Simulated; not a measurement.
Worked example: C3H8 + W(OH)2O2 → C2H6O + W(CH3)(OH)O2

Species: C3H8 (propane) `CCC`, singlet; W(OH)2O2 (tungstic acid), singlet; C2H6O (ethanol) `CCO`, singlet; W(CH3)(OH)O2, singlet. The partners trade CH3 for OH: C–CH3 and W–OH bonds give way to C–OH and W–CH3.

Shapes, held fixed at every level: PBE0-D4/def2-TZVP. Flexible molecules stand in one conformer, not always the lowest. Programs: an electronic-structure code. The zero-point and thermal change to 298 K, harmonic and unscaled (PBE0-D4/def2-TZVP), is -1.7 kJ/mol.

At CCSD(T)/def2-TZVPP; 1 Eh = 2625.50 kJ/mol:

```
     species  energy (Eh)
        C3H8  -118.915650
    W(OH)2O2  -368.788723
       C2H6O  -154.800182
W(CH3)(OH)O2  -332.850613
```

Problem. Work out ΔH(298 K) of the reaction at this level.

Solution. 
1. Products less reactants: (-154.800182) + (-332.850613) − [(-118.915650) + (-368.788723)] = 0.053578 Eh = +140.7 kJ/mol.
2. With the thermal change: +140.7 + (-1.7) = +139.0 kJ/mol.

Other levels give +140.6 (PBE0-D4/def2-TZVPP) to +149.0 kJ/mol (MP2/def2-SVP). No measured value is set beside it here. T1 is large for W(OH)2O2 (0.023), W(CH3)(OH)O2 (0.023), so single-reference values are less sure there. For atoms past krypton def2 sets carry core potentials with scalar relativity. Outer-core shells of W are correlated in most correlated rows, in sets that cover them unevenly.

Timing: 28 timed runs behind this (inputs of 7 to 11 atoms) needed 1.4 s to 3.3 min of wall time each (median 6.3 s), on 2 to 4 threads of Arm Neoverse V2 or Intel Xeon Platinum 8488C (where recorded). Some hosts were shared, so the times are rough. The program was a development build.
